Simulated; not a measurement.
Species: Se. Configuration: [Ar] 3d10 4s2 4p4 (the NIST ground configuration).

All-electron calculation, scalar-relativistic Kohn-Sham, BLYP, spin-polarised, spherical densities, finite nucleus; open shells are filled with parallel spins first; Fermi nuclear charge, rms radius 4.14 fm. Program: a radial shooting solver on a logarithmic mesh with Libxc functionals.

Energy parts (hartree):
total: -2430.39589
kinetic: 2480.13947
electron-nucleus: -5858.75573
Hartree: 1036.47687
exchange-correlation: -88.25650

Orbitals (lengths in bohr, moments of r in powers of bohr; r(90%) holds 90 % of the orbital's charge):
orbital  occ.  eigenvalue (hartree)     <r^2>       <r^4>  r(90%)
1s up       1             -459.6540  0.002616  0.00001763  0.0788
1s down     1             -459.6503  0.002616  0.00001763  0.0788
2s up       1             -59.06692   0.04528    0.003547   0.303
2s down     1             -59.06498   0.04528    0.003547   0.303
2p up       3             -51.96386   0.03585    0.002579   0.279
2p down     3             -51.96047   0.03585    0.002579   0.279
3s up       1              -7.82998    0.3798      0.2307   0.857
3s down     1              -7.82524    0.3797      0.2303   0.856
3p up       3              -5.61002    0.4085      0.2857   0.903
3p down     3              -5.60473    0.4080      0.2846   0.903
3d up       5              -1.94581    0.5006      0.5689    1.05
3d down     5              -1.93866    0.4966      0.5555    1.05
4s up       1              -0.65157     3.680       22.25    2.68
4s down     1              -0.60125     3.710       23.03    2.70
4p up       3              -0.25268     6.151       70.04    3.55
4p down     1              -0.20592     6.668       86.57    3.73

The highest occupied level is 4p down at -5.603 eV. Summed over all electrons, <r^2> = 41.02 bohr^2, which gives a Langevin (diamagnetic) susceptibility term of -32.5 x 10^-6 cm^3/mol.

Cost: the calculation behind this needed 0.2 s of wall time on one thread (processor not recorded).
